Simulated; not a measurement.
Reactions of `C[Si](C)(N)N`.

Isolated molecules relaxed with PBE0-D4/def2-TZVP; ΔE leaves out vibrations. CCSD(T)/CBS is the MP2 limit (def2-TZVPP, def2-QZVPP) plus CCSD(T) − MP2 in def2-TZVPP, frozen cores. Functionals use def2-TZVPP. B3LYP here is the variant with VWN-RPA as its local correlation; programs differ in this. For Ga, Mg outer-core shells are correlated without core-valence functions, which leaves a few kJ/mol of doubt a bond. Scalar relativity is left out up to krypton. Each species was taken in one conformer, which may not be the lowest.

| reaction | PBE-D4 (kcal/mol) | ωB97X-V (kcal/mol) | ωB97M-V (kcal/mol) | B3LYP-D4 (kcal/mol) | CCSD(T)/CBS(def2) (kcal/mol) |
| --- | --- | --- | --- | --- | --- |
| `C[Si](C)(N)N` + `C1CNC1` → `CN1CCC1` + `C[SiH](N)N` | 12.9 | 12.8 | 13.9 | 12.8 | 13.6 |
| `C[Si](C)(N)N` + `CBO` → `C[SiH](N)N` + `CB(C)O` | -0.5 | -0.3 | 0.0 | -0.1 | -0.1 |
| `C[Si](C)(N)N` + `CO[Si]O` → `CO[Si]OC` + `C[SiH](N)N` | 26.0 | 25.8 | 27.2 | 24.6 | 27.6 |
| `C[Si](C)(N)N` + `N[SiH](Cl)Cl` → `C[SiH](N)N` + `C[Si](N)(Cl)Cl` | -2.6 | -2.5 | -2.5 | -2.5 | -2.3 |
| `C[Si](C)(N)N` + `O[CH2][GaH2]` → `CO[CH2][GaH2]` + `C[SiH](N)N` | 18.7 | 18.2 | 19.6 | 18.1 | 19.7 |
| `C[Si](C)(N)N` + `[F][Mg][SH]` → `C[S][Mg][F]` + `C[SiH](N)N` | 17.8 | 18.4 | 19.2 | 18.1 | 18.8 |
| `C[Si](C)(N)N` → `CN(C)N[SiH3]` | 86.2 | 87.0 | 91.0 | 87.9 | 92.0 |

Largest T1 diagnostic: 0.014, for `CO[Si]O`.

Wall-clock times of runs on species here (4 to 15 atoms): PBE-D4/def2-TZVPP single point (15 runs), 0.5 to 3.5 s each; PBE0-D4/def2-TZVP vibrational analysis (14 runs), 8 s to 3.4 min each. They ran on 2 to 4 threads of various AMD EPYC, Arm Neoverse and Intel Xeon processors (where recorded). Some hosts were shared, and the program was a development build.
